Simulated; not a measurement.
AlBH4OSe: structure from calculated spectroscopic constants

These gas-phase data were calculated for one isomer of AlBH4OSe at B3LYP-D3(BJ)/def2-SVP (harmonic, unscaled wavenumbers; equilibrium rotational constants with average atomic masses):

| Property | Result |
| --- | --- |
| rotational constants | 6.138, 2.876, 2.019 GHz |
| all wavenumbers above 1500 cm⁻¹ | 3816, 2659, 1938, 1933 |

Candidates:

(1) `B[O][AlH][SeH]`, a singlet
(2) `B1[OH+][AlH2-][Se]1`, a singlet

Problem. Which candidate do the data belong to?

Solution. Candidate (2). The band at 3816 cm⁻¹ lies where the O–H stretch is expected; (1) has no mode between 3300 and 4000 cm⁻¹.

The same quantities for all candidates:

```
     rotational constants (GHz)  wavenumbers above 1500 cm⁻¹  E above the lowest, B3LYP-D3(BJ)/def2-SVP (kcal/mol)
(1)         10.99, 1.383, 1.242       2593, 2510, 2405, 1993                                                   0.0
(2)         6.138, 2.876, 2.019       3816, 2659, 1938, 1933                                                   8.5
```

Harmonic stretches to hydrogen usually lie a few per cent above observed fundamentals. Each candidate is one conformer. Programs: an electronic-structure code.

Timing: 4 timed runs behind this (inputs of 8 atoms) took 19 to 88 s of wall time each, on 2 threads of Arm Neoverse V1. Launch command: `dft run input.yaml --threads 2 --pin off --max-ram 4350MiB --events-out events.jsonl --progress --plain --runs-dir runs`. The hosts were shared, so the times are rough. The program was a development build.
